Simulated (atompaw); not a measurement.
# gallium (Ga) PAW (atompaw): all-electron and pseudo phase curves

Ga (Z = 31), PAW, made with atompaw 4.2.0.5 (LDA (PW92), scalar-relativistic). Core [Ar], reference 3d10 4s2 4p0.5 (charge +0.5). Waves: 4s (bound): rc 2.85 bohr; 4s channel at -0.65 Ry: rc 2.85 bohr; 4p (bound): rc 2.85 bohr; 4p channel at 0.15 Ry: rc 2.85 bohr; 3d (bound): rc 1.50 bohr; 3d channel at 1.2 Ry: rc 1.50 bohr. Local part: bessel scheme, radius 2.05 bohr. Core correction: smooth core density matched at 2.10 bohr. Augmentation charge: gaussian compensation charge, radius 2.10 bohr; PAW radius 2.85 bohr; waves and projectors: custom rrkj vanderbiltortho.

The phase is arctan(r·u′/u) with u = r·R(r), unwrapped; energies in Ry, scanned from -4 to 5 Ry. A pole is an energy at which the radial function vanishes at the test radius. The pseudo phase is shifted by a multiple of π to meet the all-electron one at the reference energy, and phase errors are pseudo minus all-electron; the curves can meet again beyond the range given. Levels narrower than the energy grid can be missing from the lists of poles.

For each channel, where are the poles, and over which energies does the pseudopotential scatter like the atom?

| channel | radius (bohr) | reference energy (Ry) | poles, all-electron | poles, pseudo | unbroken range about the reference energy with phases within 0.05 rad | phase error 1 Ry above the reference energy (rad) |
| --- | --- | --- | --- | --- | --- | --- |
| s | 2.87 | -0.93 | -0.26 | -0.26, 3.40 | below 1.4 | -0.001 |
| p | 2.87 | -0.43 | 0.70 | 0.70 | below 2.6 | -0.000 |
| d | 2.87 | -1.71 | -1.68, 2.43 | -1.68, 2.46 | below 4.1 | +0.001 |

Phases in the s channel:

| E (Ry) | all-electron | pseudo |
| --- | --- | --- |
| -4.00 | 1.367 | 1.367 |
| -3.52 | 1.347 | 1.346 |
| -3.04 | 1.319 | 1.318 |
| -2.56 | 1.275 | 1.274 |
| -2.08 | 1.194 | 1.194 |
| -1.60 | 0.980 | 0.979 |
| -1.12 | -0.281 | -0.281 |
| -0.64 | -1.391 | -1.391 |
| -0.16 | -1.599 | -1.599 |
| 0.32 | -1.703 | -1.704 |
| 0.80 | -1.796 | -1.803 |
| 1.28 | -1.925 | -1.959 |
| 1.76 | -2.199 | -2.440 |
| 2.24 | -3.057 | -3.985 |
| 2.72 | -4.072 | -4.501 |
| 3.20 | -4.399 | -4.666 |
| 3.68 | -4.530 | -4.772 |
| 4.16 | -4.602 | -4.890 |
| 4.64 | -4.650 | -5.126 |

The atompaw run behind this took 2.1 s on one thread (processor not recorded).
